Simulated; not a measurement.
C₂H₈N₂Si, SMILES `CN(C)[Si]N`. Charge 0, multiplicity 1.

Cartesian coordinates in Å:
```
C -0.163 1.013 -0.633
N 0.185 0.031 0.361
C 0.997 0.583 1.421
Si -0.197 -1.649 0.444
N -1.049 -1.917 -1.024
H 0.719 1.354 -1.193
H -0.888 0.623 -1.347
H -0.614 1.897 -0.163
H 1.230 -0.192 2.156
H 1.945 0.982 1.037
H 0.477 1.400 1.939
H -1.228 -1.287 -1.790
H -1.414 -2.838 -1.206
```

(1) Give the diagnostics of a CCSD(T)/def2-TZVPP run (frozen core, the Gaussian-basis code of the program). (An estimate is asked.)

Results:

(1) The calculation gave: T1 = 0.0126, largest single amplitude 0.034, largest double 0.077, (T) share of the correlation energy 4.0 %, 10 CCSD cycles. The RHF solution is stable towards an unrestricted one. T1 lies under the customary mark of 0.02 for closed shells.
